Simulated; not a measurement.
C2H7NSi can be A, `NC1C[SiH2]1`, or B, `C/N=C\[SiH3]`.

Gas-phase electronic energies from the program, PBE0-D4/def2-TZVP geometries. CCSD(T)/CBS adds triple-zeta CCSD(T) − MP2 to the extrapolated MP2 energy (def2 sets, frozen cores). Functionals use def2-TZVPP. B3LYP here is the variant with VWN-RPA as its local correlation; programs differ in this. One conformer a species, not always the lowest.

A:

Z-matrix (Å, degrees):
```
C
C 1 1.539
Si 1 1.862 2 65.0
N 1 1.437 2 114.5 3 111.3
H 1 1.094 2 113.0 3 -109.6
H 2 1.085 1 117.0 3 113.4
H 2 1.086 1 114.2 3 -110.2
H 3 1.479 1 119.1 2 -104.8
H 3 1.476 1 118.9 2 105.0
H 4 1.011 1 111.6 2 -159.1
H 4 1.014 1 111.3 2 80.0
```

B:

Z-matrix (Å, degrees):
```
C
N 1 1.436
H 1 1.094 2 108.8
H 1 1.094 2 108.8 3 115.9
H 1 1.100 2 114.9 3 -122.0
C 2 1.266 1 119.6 3 121.9
Si 6 1.905 2 128.5 1 0.0
H 6 1.096 2 115.3 1 180.0
H 7 1.487 6 111.6 2 -60.6
H 7 1.487 6 111.6 2 61.1
H 7 1.485 6 107.0 2 -179.8
```

Q: Which is lower in electronic energy at CCSD(T)/CBS, and by how much? (An estimate is asked.)

A: the program gave: B, by 4.8 kcal/mol.

Q: Give E(B) − E(A) in kcal/mol with B3LYP, r2SCAN-D4, CCSD(T)/def2-TZVPP, HF/def2-TZVPP, ωB97M-V, MP2/def2-TZVPP, PBE-D4. (Estimate.)

A: the program gave: B3LYP -7.9, r2SCAN-D4 -3.6, CCSD(T)/def2-TZVPP -6.3, HF/def2-TZVPP -12.0, ωB97M-V -3.6, MP2/def2-TZVPP -2.9, PBE-D4 -3.6. None reverses the order clearly.

Q: Does the order hold for the free energy at 298.15 K (harmonic terms from PBE0-D4)? (Estimate.)

A: Computed: Yes: G(B) − G(A) = -8.0 kcal/mol, for one conformer each.

Largest T1 diagnostic: 0.012.

At CCSD(T), def2-SVP lies −4.5 kcal/mol from the extrapolated value and def2-TZVPP −1.5 kcal/mol. Leaving LDA and LC-ωPBE aside and taking each functional with its dispersion term where it has one, the values, not all of them listed here, spread over 8.8 kcal/mol, from BLYP-D4 to PBE-QIDH. LDA lies +5.9 kcal/mol from PBE without D4.

Wall-clock times of runs on species here (11 atoms): BLYP-D4/def2-TZVPP single point (2 runs), 3 to 3.2 s each; LC-wPBE/def2-TZVPP single point (2 runs), 3.7 to 4 s each; CCSD(T)/def2-SVP single point (2 runs), 4.7 to 5 s each; B97M-V/def2-TZVPP single point (2 runs), 15 s each; PBE0-D4/def2-TZVP relaxation (2 runs), 24 to 48 s each; CCSD(T)/def2-TZVPP single point (2 runs), 8.3 to 8.4 min each. They ran on 2 threads of Arm Neoverse V1. The hosts were shared with other jobs. The program was a development build.
